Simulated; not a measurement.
Compare A (`F[SiH]1C=CC1`) with its isomer B (`C#CC(F)[SiH3]`).

Calculated with an electronic-structure code (gas phase, PBE0-D4/def2-TZVP geometries, no zero-point term in ΔE). CCSD(T)/CBS is the MP2 limit (def2-TZVPP, def2-QZVPP) plus CCSD(T) − MP2 in def2-TZVPP, frozen cores. Functionals use def2-TZVPP. B3LYP here is the variant with VWN-RPA as its local correlation; programs differ in this.

A:

```xyz
10

F    -2.072    0.494    1.308
Si   -1.007   -0.346    0.460
C    -0.478    0.264   -1.189
C     0.790    0.304   -0.742
C     0.817    0.012    0.748
H    -1.449   -1.760    0.552
H    -0.813    0.443   -2.201
H     1.685    0.491   -1.337
H     1.488   -0.796    1.049
H     1.039    0.895    1.352
```

B:

```xyz
10

C    -1.124   -2.040   -0.448
C    -0.241   -1.271   -0.182
C     0.772   -0.287    0.122
F     1.344   -0.526    1.373
Si    0.027    1.476    0.116
H    -1.898   -2.733   -0.682
H     1.578   -0.346   -0.619
H    -1.067    1.536    1.113
H     1.101    2.442    0.457
H    -0.491    1.748   -1.249
```

Problem. Which isomer does CCSD(T)/CBS put lower? Give the gap. (Best estimate.)

Solution. The calculation gave: A, by 334.6 kJ/mol.

Problem. Give E(B) − E(A) in kJ/mol with HF/def2-TZVPP, PBE0-D4, B2PLYP, B3LYP, CCSD(T)/def2-TZVPP, r2SCAN-D4, MP2/def2-TZVPP. (Estimate.)

Solution. Computed: HF/def2-TZVPP 318.2, PBE0-D4 341.9, B2PLYP 321.6, B3LYP 313.8, CCSD(T)/def2-TZVPP 328.5, r2SCAN-D4 336.0, MP2/def2-TZVPP 338.9. None reverses the order clearly.

Largest T1 diagnostic: 0.013.

From PBE to PBE0 (25 % exact exchange), in def2-TZVPP and without D4, E(B) − E(A) moves by +16.7 kJ/mol. In def2-TZVPP, CCSD(T) changes the Hartree–Fock value by +10.2 kJ/mol (the triples alone add −0.7 kJ/mol) and MP2 changes it by +20.7 kJ/mol.

Wall-clock times of runs on species here (10 atoms): PBE0-D4/def2-TZVPP single point (2 runs), 2.2 to 2.4 s each; r2SCAN-D4/def2-TZVPP single point (2 runs), 3.5 to 4.1 s each; MP2/def2-QZVPP single point (2 runs), 15 to 21 s each; PBE0-D4/def2-TZVP relaxation (2 runs), 17 to 26 s each; CCSD(T)/def2-TZVPP single point (2 runs), 83 s to 1.7 min each; PBE0-D4/def2-TZVP vibrational analysis, 1.9 min. They ran on 4 threads of Arm Neoverse V1 or Arm Neoverse V2. The hosts were shared, so the times are rough. The program was a development build.
